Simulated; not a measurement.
Input:

Input:
```yaml
crystal:
  periodic: [false, false, false]
  atoms:
    - {symbol: Sn, position_ang: [-0.02039849, -0.03269684, 1.26127392]}
    - {symbol: I, position_ang: [1.12139866, -1.94936602, -0.62789437]}
    - {symbol: I, position_ang: [-1.10215480, 1.98021209, -0.56198669]}
basis:
  gaussian:
    orbitals: def2-TZVPD
hamiltonian:
  xc: {name: SVWN5}
total_charge: -1
magnetization: {spin_polarized: true, initial_magnetization: 1}
output: {forces: true}
```

Problem. What final total energy does it print?

Solution. -808.76863 Eh (SVWN5/def2-TZVPD). The basis has 174 functions.
